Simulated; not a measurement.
Results of a calculation; reference values are marked as such.
Effect of the nuclear size on neutral nobelium, [Rn] 5f14 7s2. Level of theory: Dirac Kohn-Sham, LDA (Slater exchange, Perdew-Wang correlation), spin-unpolarised, spherical densities, finite nucleus; Fermi nuclear charge, rms radius 5.9 fm (a radial shooting solver on a logarithmic mesh with Libxc functionals). The rms radius is varied about that value; shifts are against it.

[
 {"rms radius (fm)": "5.0259", "total energy shift (eV)": "-269", "density at nucleus (e/bohr^3)": "1.621e+07", "1s1/2 shift (meV)": "-100000", "2s1/2 shift (meV)": "-18900", "5p1/2 shift (meV)": "-35.7", "6s1/2 shift (meV)": "-66.1", "6p1/2 shift (meV)": "-1.40", "7s1/2 shift (meV)": "-2.71", "7p1/2 (empty) shift (meV)": "1.76"},
 {"rms radius (fm)": "5.6334", "total energy shift (eV)": "-83.0", "density at nucleus (e/bohr^3)": "1.492e+07", "1s1/2 shift (meV)": "-31000", "2s1/2 shift (meV)": "-5850", "5p1/2 shift (meV)": "-11.1", "6s1/2 shift (meV)": "-20.4", "6p1/2 shift (meV)": "-0.437", "7s1/2 shift (meV)": "-0.836", "7p1/2 (empty) shift (meV)": "0.542"},
 {"rms radius (fm)": "5.8989", "total energy shift (eV)": "0", "density at nucleus (e/bohr^3)": "1.443e+07", "1s1/2 shift (meV)": "0.000", "2s1/2 shift (meV)": "0.000", "5p1/2 shift (meV)": "0.000", "6s1/2 shift (meV)": "0.000", "6p1/2 shift (meV)": "0.000", "7s1/2 shift (meV)": "0.000", "7p1/2 (empty) shift (meV)": "0.000"},
 {"rms radius (fm)": "6.3354", "total energy shift (eV)": "139", "density at nucleus (e/bohr^3)": "1.37e+07", "1s1/2 shift (meV)": "51800", "2s1/2 shift (meV)": "9770", "5p1/2 shift (meV)": "18.5", "6s1/2 shift (meV)": "34.1", "6p1/2 shift (meV)": "0.741", "7s1/2 shift (meV)": "1.40", "7p1/2 (empty) shift (meV)": "-0.905"},
 {"rms radius (fm)": "7.3441", "total energy shift (eV)": "469", "density at nucleus (e/bohr^3)": "1.23e+07", "1s1/2 shift (meV)": "175000", "2s1/2 shift (meV)": "33000", "5p1/2 shift (meV)": "63.0", "6s1/2 shift (meV)": "115", "6p1/2 shift (meV)": "2.56", "7s1/2 shift (meV)": "4.71", "7p1/2 (empty) shift (meV)": "-3.06"}
]

Slopes of the eigenvalues against <r^2> in GHz/fm^2, as finite differences over the two radii next to the reference (eigenvalue slopes, not the field-shift constants of lines): 1s1/2 2380000, 2s1/2 449000, 5p1/2 852, 6s1/2 1570, 6p1/2 33.9, 7s1/2 64.2, 7p1/2 (empty) -41.6.

Cost: 5 timed runs behind this took 0.18 to 0.19 s of wall time each (median 0.19 s), on one thread (processor not recorded).
